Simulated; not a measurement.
Reaction (substitution at a C–C bond): `C=C(O)C=N` + `[GaH2][SeH]` → `C=C(O)[Se][GaH2]` + `C=N`

Computed with an electronic-structure code on PBE0-D4/def2-TZVP structures; ΔE is electronic, products minus reactants. CBS: MP2 limit from def2 TZ/QZ plus the TZ coupled-cluster correction, frozen cores. This one scheme is used for every species. For Ga, Se outer-core shells are correlated without core-valence functions, which leaves a few kJ/mol of doubt a bond. Scalar relativity is left out up to krypton. One conformer a species, not always the lowest. Close contacts that the SMILES don't draw, and that count in the energies: Ga···O 2.18 Å in `C=C(O)[Se][GaH2]`.

```tsv
level	ΔE (kJ/mol)
MP2/def2-TZVPP	60.3
CCSD(T)/def2-TZVPP	63.3
```

Problem. What does CCSD(T)/CBS give? (Estimate.)

Solution. The calculation gave: +66.6 kJ/mol. The listed levels differ from it by -6.3, -3.3 kJ/mol.

Largest T1 diagnostic among the species: 0.013.

The D4 term adds −8.9 kJ/mol with B3LYP and −4.7 kJ/mol with PBE0; it sums over pairs of atoms, weighted by their polarisabilities, and B3LYP, whose exchange is more repulsive, gets the larger term. In def2-TZVPP, CCSD(T) changes the Hartree–Fock value by −16.4 kJ/mol (the triples alone add −0.9 kJ/mol) and MP2 changes it by −19.3 kJ/mol.

B3LYP here is the variant with VWN-RPA as its local correlation; programs differ in this.

CCSD(T)/CBS has its own doubt, a few kJ/mol and more with outer-core shells, so smaller differences from it don't rank the levels.

Wall times of runs on species here (5 to 10 atoms): PBE0-D4/def2-TZVPP single point (4 runs), 0.8 to 8.5 s each; PBE0-D4/def2-TZVP vibrational analysis (3 runs), 11 s to 2.8 min each. They ran on 2 threads of AMD EPYC 7R13 or Arm Neoverse V2 (where recorded). Some hosts were shared, and the program was a development build.
